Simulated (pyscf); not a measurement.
`[F][GeH3]` + `[F][GeH]` [singlet] → `[F][GeH]([F])[GeH3]`, an insertion (singlet surface; F–Ge broken, Ge–Ge, F–Ge formed). PySCF, gas phase, ωB97X-D3(BJ)/def2-SVP geometries. Energies in kJ/mol from the separated reactants.

Small-basis levels: PySCF, no dispersion term, spherical d functions. AM1 to PM7: differences of heats of formation from MOPAC, which are fitted to 298 K values and so differ in kind from electronic energies by zero-point and thermal terms. GFN2-xTB: tblite. 

```tsv
level	barrier	reaction energy
HF/STO-3G	-20.9	-302.9
HF/6-31G*+LANL2DZ	68.0	-136.8
MP2/6-31G*+LANL2DZ	25.5	-151.0
SVWN5/6-31G*+LANL2DZ	-62.8	-202.6
B3LYP/STO-3G	-112.1	-300.8
B3LYP/3-21G	-29.1	-177.6
B3LYP/6-311+G**+LANL2DZ	23.1	-123.1
PBE/def2-SVP	-22.9	-159.9
B3LYP/def2-SVP	9.3	-141.0
GFN2-xTB	56.6	-24.1
PM6	-22.1	-189.0
PM7	-20.3	-151.4
ωB97M-D3(BJ)/def2-TZVP	18.1	-143.5
```

Against the last row the barrier runs from -130.2 (B3LYP/STO-3G) to +49.9 kJ/mol (HF/6-31G*+LANL2DZ). At HF/STO-3G, SVWN5/6-31G*+LANL2DZ, B3LYP/STO-3G, B3LYP/3-21G, PBE/def2-SVP, PM6, PM7 this geometry lies under one side, so the entry may be no barrier of that level: it is a single point on another level's saddle. ωB97M-D3(BJ)/def2-TZVP has limits of its own. On the reactant side the descent ends in an adduct with a F–Ge contact (not fully relaxed), 52.1 kJ/mol under the separated species and 48.2 kJ/mol under the saddle at ωB97X-D3(BJ)/def2-TZVP. What is counted as formed (F–Ge) is already present as a longer contact in the reactant adduct; forming that adduct is a step of its own. At ωB97X-D3(BJ)/def2-TZVP the barrier from the zero used here is -3.9 kJ/mol. The same reactants have a lower exit, to F–Ge:–F [singlet] + GeH₄ (barrier -2.9 kJ/mol at ωB97M-D3(BJ)/def2-TZVP, against +18.1 kJ/mol here). One saddle was located; it need not be the lowest between these sides. In the def2 sets elements up to Kr have no core potential.
